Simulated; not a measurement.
Ideal-gas functions of GeH6SSi (`[SiH3][S][GeH3]`) at 500 K and 1 bar, from a frequency run at PBE0-D4/def2-TZVP.

Molar mass 138.81 g/mol, point group Cs (symmetry number 1), electronic degeneracy 1, moments of inertia 58.9, 273.007, 319.67 u Å². Harmonic wavenumbers (cm⁻¹, unscaled): 36, 90, 114, 398, 510, 563, 569, 628, 650, 827, 867, 877, 925, 930, 955, 2154, 2158, 2181, 2219, 2222, 2246.

Use S(trans) = R[1.5 ln M + 2.5 ln T − 1.1517]; rotational temperatures θ = 24.2544 K / I; S(rot) = R[ln(√π/σ · √(T³/θAθBθC)) + 1.5]; for each mode x = 1.438777 ν̃/T, S = R[x/(eˣ − 1) − ln(1 − e⁻ˣ)] and H = RT x/(eˣ − 1); 1 cm⁻¹ = 0.0119627 kJ/mol; R = 8.31446 J/(mol·K).

**Question.** By hand: the entropy, in J/(mol·K).

**Answer.** Translation 181.1. Rotation: θ = 0.4118, 0.0888, 0.0759 K, giving 119.2. Vibration, mode by mode: 27.17, 19.57, 17.62, 7.63, 5.83, 5.16, 5.09, 4.44, 4.22, 2.83, 2.58, 2.52, 2.26, 2.24, 2.11, 0.12, 0.12, 0.11, 0.10, 0.10, 0.10, in all 111.9. Electronic 0.0. Sum 412.2 J/(mol·K).

**Question.** By hand: H − E and G − E in kJ/mol, counted from the electronic energy.

**Answer.** Zero-point energy ½ × 22119 × 0.0119627 = 132.3; thermal vibration 26.9; translation, rotation and pV give 4 RT = 16.6. H − E = 175.8 kJ/mol, and G − E = 175.8 − 500 × 412.2/1000 = -30.3 kJ/mol.

Vibration gives 27 % of the entropy, 64.4 J/(mol·K) of it from the modes under 150 cm⁻¹: soft modes count most, and the harmonic formula is weakest for them.

Wall times of runs on this molecule (9 atoms): PBE0-D4/def2-TZVP relaxation, 23 s; PBE0-D4/def2-TZVP vibrational analysis, 2.2 min. They ran on 2 threads (processor not recorded). The program was a development build.
